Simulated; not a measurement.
Input:

```yaml
crystal:
  periodic: [false, false, false]
  atoms:
    - { symbol: W, position_ang: [-0.343972, 0.003814, -0.571392] }
    - { symbol: O, position_ang: [0.876376, 0.165346, 2.297289] }
    - { symbol: H, position_ang: [0.468173, -0.47937, 2.858235] }
    - { symbol: H, position_ang: [1.458859, -0.34446, 1.714391] }
    - { symbol: H, position_ang: [0.446172, 1.514572, -0.657008] }
    - { symbol: H, position_ang: [-1.838482, 0.328855, 0.192775] }
    - { symbol: Cl, position_ang: [0.79346, -1.99363, -0.425423] }
    - { symbol: H, position_ang: [-0.831786, -0.146528, -2.171666] }
basis:
  gaussian: { orbitals: def2-SVP }
hamiltonian:
  xc: hf
relax:
  f_tol: 0.03
  max_steps: 50
output:
  orbitals: {}
```

Run as:

```bash
$ dft run input.yaml --threads 1 --pin off --max-ram 2048MiB --backend cpu --events-out ev --progress --plain --runs-dir out
```

Hardware: 1 thread of Arm Neoverse V2 (shared host).

Q: Roughly how long does this run take, and how much memory?

A: 41 s, with a peak of 0.18 GiB, for 15 ionic steps.
